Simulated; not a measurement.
The numbers below are computed, except where a source is named.
All-electron atom: N3+ in [He] 2s2. Level of theory: non-relativistic Kohn-Sham, LDA (Slater exchange, VWN5 correlation), spin-polarised, spherical densities, point nucleus (a radial shooting solver on a logarithmic mesh with Libxc functionals).

Unscreened Slater integrals over Kohn-Sham orbitals (hartree). They are taken over the spin-up orbitals. Empty in this configuration: 2p.

\begin{tabular}{lr}
integral & value \\ \hline
F0(2s,2s) & 0.81499 \\
F0(2s,1s) & 1.1431 \\
G0(2s,1s) & 0.097992 \\
F0(2s,2p) & 0.84200 \\
G1(2s,2p) & 0.50733 \\
F0(1s,1s) & 4.0888 \\
F0(1s,2p) & 1.2188 \\
G1(1s,2p) & 0.16726 \\
F0(2p,2p) & 0.88273 \\
F2(2p,2p) & 0.41623 \\
\end{tabular}

Timing: the run behind this needed 0.05 s (wall time) on one thread (processor not recorded).
